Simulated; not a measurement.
Starting geometry of a relaxation: H8O3Si3 (intended: SMILES O[Si](O)([SiH3])O[SiH3]), every atom displaced at random, sigma 0.10 A.

```xyz
14

O     -1.4390    -1.1478    -1.9140
Si    -0.3094    -0.5009    -0.5566
O     -0.3034    -1.9827     0.6440
Si    -1.5852     1.2139     0.4919
O      1.0480    -0.1495    -1.1360
Si     2.2400     0.0671     0.2172
H     -1.1987    -0.5008    -2.4471
H     -1.1205    -1.9465     0.9496
H     -1.3674     2.1769    -0.5491
H     -2.9117     1.0288     0.8512
H     -0.6798     1.4580     1.5884
H      3.5051     0.4934    -0.2337
H      2.4001    -1.3338     0.9861
H      1.7219     1.1239     1.1081
```
Charge 0, spin multiplicity 1.

Q: Does this structure survive relaxation with PBE0/def2-TZVP, restricted, and what comes out?

A: After 64 energy evaluations the energy has fallen by 80.7 kcal/mol and the intended bonds are there. The end point (C1): minimum.

Final geometry:
Distances (Å): O1–Si2 1.641, O1–H7 0.958, Si2–O3 1.634, Si2–Si4 2.337, Si2–O5 1.635, O3–H8 0.960, Si4–H9 1.489, Si4–H10 1.487, Si4–H11 1.488, O5–Si6 1.639, Si6–H12 1.483, Si6–H13 1.485, Si6–H14 1.486; angles (°): Si2–O1–H7 117.1, O1–Si2–O3 107.1, O1–Si2–Si4 113.5, O1–Si2–O5 107.1, O3–Si2–Si4 107.1, O3–Si2–O5 112.4, Si4–Si2–O5 109.7, Si2–O3–H8 117.5, Si2–Si4–H9 109.5, Si2–Si4–H10 110.9, Si2–Si4–H11 110.7, H9–Si4–H10 108.6, H9–Si4–H11 108.2, H10–Si4–H11 108.9, Si2–O5–Si6 146.1, O5–Si6–H12 107.9, O5–Si6–H13 110.3, O5–Si6–H14 110.4, H12–Si6–H13 109.5, H12–Si6–H14 109.5, H13–Si6–H14 109.2.

Bonds are judged by distance (1.2 times the sum of covalent radii, 1.32 for bridging hydrogen, 1.5 where pieces are held stiffly; atoms across a flat four-ring of two O, N, S or halogen bridges, and doubly bridged s-block atoms, are not joined).
